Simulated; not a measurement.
Consider the substitution at a C–B bond: `CBCBC` + H–F → `CBCF` + `BC`.

Calculated with an electronic-structure code (gas phase, PBE0-D4/def2-TZVP geometries, no zero-point term in ΔE). CBS: MP2 limit from def2 TZ/QZ plus the TZ coupled-cluster correction, frozen cores. This one scheme is used for every species. DFT in def2-TZVPP. B3LYP here is the variant with VWN-RPA as its local correlation; programs differ in this. Each species was taken in one conformer, which may not be the lowest.

```tsv
level	ΔE (kJ/mol)
revPBE-D4	123.4
B3LYP-D4	110.8
```

Question: What does CCSD(T)/CBS give? (Estimate.)

Answer: The calculation gave: +128.0 kJ/mol. The listed levels differ from it by -4.6, -17.2 kJ/mol.

Largest T1 diagnostic among the species: 0.011.

At CCSD(T), def2-SVP lies −14.9 kJ/mol from the extrapolated value and def2-TZVPP −4.0 kJ/mol. The D4 term adds +9.8 kJ/mol with B3LYP and +5.7 kJ/mol with PBE0; it sums over pairs of atoms, weighted by their polarisabilities, and B3LYP, whose exchange is more repulsive, gets the larger term. Leaving LDA and LC-ωPBE aside and taking each functional with its dispersion term where it has one, the values, not all of them listed here, spread over 19.1 kJ/mol, from CAM-B3LYP-D4 to PBE-QIDH. LDA lies +12.7 kJ/mol from PBE without D4.

CCSD(T)/CBS has its own doubt, a few kJ/mol and more with outer-core shells, so smaller differences from it don't rank the levels.

Wall-clock times of runs on species here (2 to 15 atoms): revPBE-D4/def2-TZVPP single point (4 runs), 0.15 to 1.9 s each; PBE0-D4/def2-TZVP vibrational analysis (4 runs), 1.2 s to 2 min each. They ran on 2 to 4 threads of Intel Xeon 6975P-C or Intel Xeon Platinum 8559C (where recorded). Some hosts were shared, and the program was a development build.
